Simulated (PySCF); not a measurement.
Members of one series of related molecules.

All values: CAM-B3LYP/def2-SVPD (PySCF) at GFN2-xTB geometries, gas phase, one conformer each. Core orbitals are frozen in the response; Δα² is half the sum of the squared differences of the principal polarisabilities.

(1) Rank by HOMO energy, lowest first.
A. `CC(=O)C#C[Si@H](N)[SiH3]`
B. `O=CC#C[Si@H]([SiH3])P`
C. `CC(=O)C#C[SiH2][SiH3]`

(2) Rank by dipole moment, highest first.
A. `[CH3:1][C:2](=[O:3])[C:4]#[C:5][Si@@H:6]([CH3:7])[PH2:8]` with C5–Si6–P8–H 48° and -45°
B. `[CH3:1][C:2](=[O:3])[C:4]#[C:5][SiH2:6][PH2:7]` with C5–Si6–P7–H 43° and -50°
C. `[CH3:1][C:2](=[O:3])[C:4]#[C:5][Si@H:6]([NH2:7])[SiH3:8]` with C5–Si6–N7–H 61° and -78°
D. `CC(=O)C#C[SiH2][SiH3]`

(3) Rank by polarisability anisotropy Δα, highest first.
A. `[O:1]=[CH:2][C:3]#[C:4][Si@H:5]([SiH3:6])[PH2:7]` with C4–Si5–P7–H -30° and 63°
B. `[CH3:1][C:2](=[O:3])[C:4]#[C:5][SiH2:6][PH2:7]` with C5–Si6–P7–H 43° and -50°
C. `CC(=O)C#C[SiH2][SiH3]`

Answers

(1) C (-9.33 eV), A (-9.17 eV), B (-8.85 eV).

(2) D (3.35 D), B (2.84 D), A (2.56 D), C (2.41 D).

(3) B (8.62 Å³), C (8.29 Å³), A (7.78 Å³).

All values together:

```json
{"SMILES": "CC(=O)C#C[Si@H]([SiH3])P", "change": "parent", "formula": "C4H9OPSi2", "μ (D)": "2.55", "HOMO (eV)": "-8.77", "LUMO (eV)": "-0.91", "α (Å³)": "20.50", "Δα (Å³)": "8.51", "electrons": "84", "α per electron (Å³)": "0.244"}
{"SMILES": "CC(=O)C#C[SiH2][SiH3]", "change": "terminal P group replaced by H", "formula": "C4H8OSi2", "μ (D)": "3.35", "HOMO (eV)": "-9.33", "LUMO (eV)": "-0.87", "α (Å³)": "16.28", "Δα (Å³)": "8.29", "electrons": "68", "α per electron (Å³)": "0.239"}
{"SMILES": "CC(=O)C#C[Si@@H](C)P", "change": "Si replaced by C", "formula": "C5H9OPSi", "μ (D)": "2.56", "HOMO (eV)": "-8.81", "LUMO (eV)": "-0.86", "α (Å³)": "17.69", "Δα (Å³)": "8.30", "electrons": "76", "α per electron (Å³)": "0.233"}
{"SMILES": "CC(=O)C#C[SiH2]P", "change": "terminal Si group replaced by H", "formula": "C4H7OPSi", "μ (D)": "2.84", "HOMO (eV)": "-8.90", "LUMO (eV)": "-0.94", "α (Å³)": "15.89", "Δα (Å³)": "8.62", "electrons": "68", "α per electron (Å³)": "0.234"}
{"SMILES": "O=CC#C[Si@H]([SiH3])P", "change": "terminal C group replaced by H", "formula": "C3H7OPSi2", "μ (D)": "2.75", "HOMO (eV)": "-8.85", "LUMO (eV)": "-1.28", "α (Å³)": "18.79", "Δα (Å³)": "7.78", "electrons": "76", "α per electron (Å³)": "0.247"}
{"SMILES": "CC(=O)C#C[Si@H](N)[SiH3]", "change": "P replaced by N", "formula": "C4H9NOSi2", "μ (D)": "2.41", "HOMO (eV)": "-9.17", "LUMO (eV)": "-0.84", "α (Å³)": "17.30", "Δα (Å³)": "8.17", "electrons": "76", "α per electron (Å³)": "0.228"}
```

Conformers: `[CH3:1][C:2](=[O:3])[C:4]#[C:5][Si@H:6]([SiH3:7])[PH2:8]` with C5–Si6–P8–H 59° and -33°; `[CH3:1][C:2](=[O:3])[C:4]#[C:5][Si@@H:6]([CH3:7])[PH2:8]` with C5–Si6–P8–H 48° and -45°; `[CH3:1][C:2](=[O:3])[C:4]#[C:5][SiH2:6][PH2:7]` with C5–Si6–P7–H 43° and -50°; `[O:1]=[CH:2][C:3]#[C:4][Si@H:5]([SiH3:6])[PH2:7]` with C4–Si5–P7–H -30° and 63°; `[CH3:1][C:2](=[O:3])[C:4]#[C:5][Si@H:6]([NH2:7])[SiH3:8]` with C5–Si6–N7–H 61° and -78°.

Task: Give the shifts from the parent, `CC(=O)C#C[Si@H]([SiH3])P`.

Result: 
| SMILES | change in μ (D) | change in HOMO (eV) | change in LUMO (eV) | change in mean α (Å³) |
| --- | --- | --- | --- | --- |
| CC(=O)C#C[SiH2][SiH3] | +0.80 | -0.56 | +0.04 | -4.22 |
| CC(=O)C#C[Si@@H](C)P | +0.01 | -0.04 | +0.05 | -2.81 |
| CC(=O)C#C[SiH2]P | +0.29 | -0.13 | -0.03 | -4.61 |
| O=CC#C[Si@H]([SiH3])P | +0.20 | -0.08 | -0.37 | -1.71 |
| CC(=O)C#C[Si@H](N)[SiH3] | -0.14 | -0.40 | +0.07 | -3.20 |

Task: How closely does the mean polarisability follow the number of electrons in this set?

Result: The correlation coefficient is 0.95; α per electron runs from 0.228 to 0.247 Å³.

Timing: 6 timed runs behind this (TDDFT CAM-B3LYP/def2-SVPD; inputs of 14 to 17 atoms) took 74 s to 2.4 min of wall time each (median 1.7 min), on one thread of Arm Neoverse N1. The hosts were shared, so the times are rough.
